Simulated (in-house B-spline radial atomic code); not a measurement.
Orbital energies and mean radii along the 79-electron series, configuration 1s2 2s2 2p6 3s2 3p6 3d10 4s2 4p6 4d10 4f14 5s2 5p6 5d10 5f5/2(1). The effective charge is n√(-2ε), a non-relativistic measure. Computed with a B-spline radial code for spherical atoms: Dirac-Hartree-Fock, jj configuration that fills j = l - 1/2 first, finite nuclei.

For ions that NIST doesn't list, the configuration is carried over from the isoelectronic series.

| ion | Z | energy of 4f5/2 (Eh) | mean radius of 4f5/2 (bohr) | energy of 4f7/2 (Eh) | mean radius of 4f7/2 (bohr) | energy of 5d5/2 (Eh) | mean radius of 5d5/2 (bohr) | effective charge of 4f5/2 |
| --- | --- | --- | --- | --- | --- | --- | --- | --- |
| Lr24+ | 103 | -47.746 | 0.28435 | -46.894 | 0.28948 | -26.227 | 0.65335 | 39.088 |
| Rf25+ | 104 | -50.425 | 0.2796 | -49.523 | 0.28472 | -27.864 | 0.63984 | 40.17 |
| Db26+ | 105 | -53.169 | 0.27502 | -52.215 | 0.28014 | -29.542 | 0.62692 | 41.248 |
| Sg27+ | 106 | ? | ? | ? | ? | ? | ? | ? |
| Bh28+ | 107 | -58.848 | 0.26629 | -57.784 | 0.27141 | -33.025 | 0.6027 | 43.395 |
| Hs29+ | 108 | -61.783 | 0.26214 | -60.661 | 0.26726 | -34.83 | 0.59133 | 44.464 |
| Mt30+ | 109 | -64.782 | 0.25811 | -63.599 | 0.26324 | -36.676 | 0.58041 | 45.531 |
| Ds31+ | 110 | -67.845 | 0.25421 | -66.599 | 0.25935 | -38.564 | 0.56991 | 46.594 |
| Rg32+ | 111 | -70.971 | 0.25043 | -69.66 | 0.25558 | -40.494 | 0.5598 | 47.656 |
| Cn33+ | 112 | -74.161 | 0.24677 | -72.782 | 0.25192 | -42.465 | 0.55007 | 48.715 |
| Fl35+ | 114 | -80.729 | 0.23975 | -79.206 | 0.24492 | -46.532 | 0.53163 | 50.826 |
| Mc36+ | 115 | ? | ? | ? | ? | ? | ? | ? |
| Lv37+ | 116 | ? | ? | ? | ? | ? | ? | ? |
| Ts38+ | 117 | -91.053 | 0.22995 | -89.295 | 0.23516 | -52.942 | 0.50629 | 53.979 |
| Og39+ | 118 | -94.62 | 0.22686 | -92.778 | 0.23209 | -55.162 | 0.49839 | 55.026 |

Question: Fill in the row of Sg27+.

Answer: energy of 4f5/2 (Eh): -55.976; mean radius of 4f5/2 (bohr): 0.27058; energy of 4f7/2 (Eh): -54.968; mean radius of 4f7/2 (bohr): 0.2757; energy of 5d5/2 (Eh): -31.263; mean radius of 5d5/2 (bohr): 0.61456; effective charge of 4f5/2: 42.323.

Question: Fill in the row of Mc36+.

Answer: energy of 4f5/2 (Eh): -84.108; mean radius of 4f5/2 (bohr): 0.23639; energy of 4f7/2 (Eh): -82.509; mean radius of 4f7/2 (bohr): 0.24158; energy of 5d5/2 (Eh): -48.627; mean radius of 5d5/2 (bohr): 0.52289; effective charge of 4f5/2: 51.879.

Question: Fill in the row of Lv37+.

Answer: energy of 4f5/2 (Eh): -87.549; mean radius of 4f5/2 (bohr): 0.23312; energy of 4f7/2 (Eh): -85.872; mean radius of 4f7/2 (bohr): 0.23832; energy of 5d5/2 (Eh): -50.764; mean radius of 5d5/2 (bohr): 0.51445; effective charge of 4f5/2: 52.93.

Question: How does the screening of 4f5/2 change?

Answer: Z less the effective charge goes from 63.91 at Z = 103 to 62.97 at Z = 118.

Cost: 15 timed runs behind this needed 0.76 to 2.5 s of wall time each (median 1.2 s), on one thread (processor not recorded).
